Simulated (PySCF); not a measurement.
## Does the structure fit the spectrum?

A compound C$_{9}$H$_{12}$N$_{2}$ gives the data below (simulated from a calculation) and was assigned the structure `C=CCn1nccc1C1CC1`.

¹³C{¹H} NMR (computed): δ 169.0 (C), 154.3 (CH), 143.5 (CH), 138.4 (C), 129.6 (CH2), 127.0 (CH), 35.6 (CH), 24.6 (CH3, 2C).

¹H NMR (500 MHz, computed): δ 9.44 (d, 1H), 7.36 (m, 1H), 7.30 (d, 1H), 6.11 (m, 1H), 5.92 (m, 1H), 3.17 (sept, 1H), 1.59 (d, 6H).

[PySCF: structure optimised with GFN2-xTB; shielding tensors at PBE0/pcSseg-1 (GIAO); gas phase; one conformer; non-relativistic; equivalent nuclei averaged]

Referencing at the same level of theory: ¹H, ¹³C against TMS.

Question: Compare with the shifts computed for the proposed structure, pairing carbons in order of shift.

Answer: Mapped SMILES: `[CH2:1]=[CH:2][CH2:3][n:4]1[n:5][cH:6][cH:7][c:8]1[CH:9]1[CH2:10][CH2:11]1`. Each H is labelled by its parent atom.

| atom | computed for proposal | given list | difference |
| --- | --- | --- | --- |
| C8 | 151.1 | 169.0 | -17.9 |
| C2 | 142.3 | 154.3 | -12.0 |
| C6 | 141.9 | 143.5 | -1.6 |
| C1 | 122.6 | 138.4 | -15.8 |
| C7 | 103.5 | 129.6 | -26.1 |
| C3 | 55.9 | 127.0 | -71.1 |
| C10 | 14.8 | 35.6 | -20.8 |
| C11 | 14.8 | 24.6 | -9.8 |
| C9 | 11.0 | 24.6 | -13.6 |

The rms difference is 28.2 ppm and the largest -71.1 ppm at C3 (allylic sp3 CH2 bonded to N). The carbon types in order of shift don't match either: C, CH, CH, CH2, CH, CH2, CH2, CH2, CH for the proposal against C, CH, CH, C, CH2, CH, CH, CH3, CH3 in the data. The proposal doesn't fit.

Question: Which isomer fits?

Answer: SMILES C(=C)C1=C(C(C)C)N=NC=C1.

Carbon types of the structure: 2 × C, 4 × CH, 1 × CH2, 2 × CH3, which accounts for all hydrogens. δC 154.3: aromatic CH next to a ring nitrogen; the adjacent pyridine-type nitrogen withdraws density from it. δC 143.5: alkene CH; the olefinic region. δC 129.6: terminal =CH2 carbon; as expected for a trigonal carbon in a double bond. δH 9.44: hydrogen on an aromatic CH next to a ring nitrogen; ring current plus the neighbouring ring nitrogen.

Other isomers checked: CC1=C[C@H](C#N)C(N(C)C)=C1 (rms 31.9 ppm).

The data come from this structure; uniqueness wasn't tested.

Shifts are as computed. Against solution values, carbons near 30 ppm lie about +3 ppm off and those near 130 ppm about +5 ppm. Of 1211 compounds with measured shifts, 218 miss one by over three times the rms of a fit or turn the order of signals round; such compounds aren't used in these exercises. Multiplicities follow the n + 1 count of equivalent neighbours, as no J values were calculated; m marks all less simple cases, F and P coupling included.

Cost: 3 timed runs behind this (PBE0/pcSseg-1 NMR shielding; inputs of 23 atoms) took 57 s to 3.4 min of wall time each, on one thread of Arm Neoverse V1 (where recorded). Some hosts were shared, so the times are rough.
